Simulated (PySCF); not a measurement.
Two-component Hartree-Fock for Po⁴⁺ (polonium, charge +4)

Start: [Xe] 4f14 5d10 6s2. Calculated with PySCF 2.14 in x2c-SVPall-2c (7s11p7d2f, 89 functions): generalised Hartree-Fock with the X2C-1e Hamiltonian and a Gaussian nucleus; one run each with spin-orbit coupling (SO) switched off, then screened by Boettger's factors.

```
spinor shell  electrons  ε, spin-free (eV)  ε, screened SO (eV)  weight of nominal j (screened SO)  rms radius, screened SO (bohr)
       1s1/2          2           -93677.7             -93632.6                              1.000                          0.0175
       2s1/2          2           -17102.8             -17088.3                              1.000                          0.0706
       2p1/2          2           -14619.9             -16403.9                              1.000                          0.0596
       2p3/2          4           -14619.9             -13942.0                              1.000                          0.0682
       3s1/2          2            -4256.6              -4251.7                              1.000                           0.180
       3p1/2          2            -3539.4              -3942.9                              1.000                           0.172
       3p3/2          4            -3539.4              -3382.2                              1.000                           0.189
       3d3/2          4            -2814.4              -2882.3                              1.000                           0.166
       3d5/2          6            -2814.4              -2765.0                              1.000                           0.170
       4s1/2          2            -1062.0              -1060.4                              1.000                           0.393
       4p1/2          2            -823.07              -924.06                              1.000                           0.396
       4p3/2          4            -823.07              -783.30                              1.000                           0.431
       4d3/2          4            -546.45              -561.37                              1.000                           0.440
       4d5/2          6            -546.45              -535.07                              1.000                           0.447
       4f5/2          6            -241.68              -244.24                              1.000                           0.465
       5s1/2          2            -237.63              -237.34                              1.000                           0.866
       5p1/2          2            -166.97              -186.98                              1.000                           0.922
       5p3/2          4            -166.97              -159.22                              1.000                            1.01
       5d3/2          4            -82.935              -84.900                              1.000                            1.22
       5d5/2          6            -82.935              -81.407                              1.000                            1.24
       6s1/2          2            -56.952              -56.964                              1.000                            2.03
```

Problem. Where does 4f7/2 lie, and what is the 4f spin-orbit splitting (screened SO)?

Solution. At -238.37 eV, 5.870 eV above 4f5/2.

| quantity | spin-free | screened SO |
| --- | --- | --- |
| E (hartree) | -22170.66124 | -22215.12389 |
| M_J | 0 | 0 |
| ⟨J²⟩ | 0.000 | 0.000 |
| ⟨L²⟩ | 0.000 | 0.208 |
| ⟨S²⟩ | 0.000 | 0.208 |

Breit and QED terms are absent; they matter most for the inner s and p1/2 levels.

Densities and radii are taken from the X2C orbitals without a picture-change correction, which distorts them close to the nucleus.

Without spin-orbit coupling the j labels of p, d and f shells carry no meaning; the spin-free column gives the mean over the occupied spinors of each nl shell.
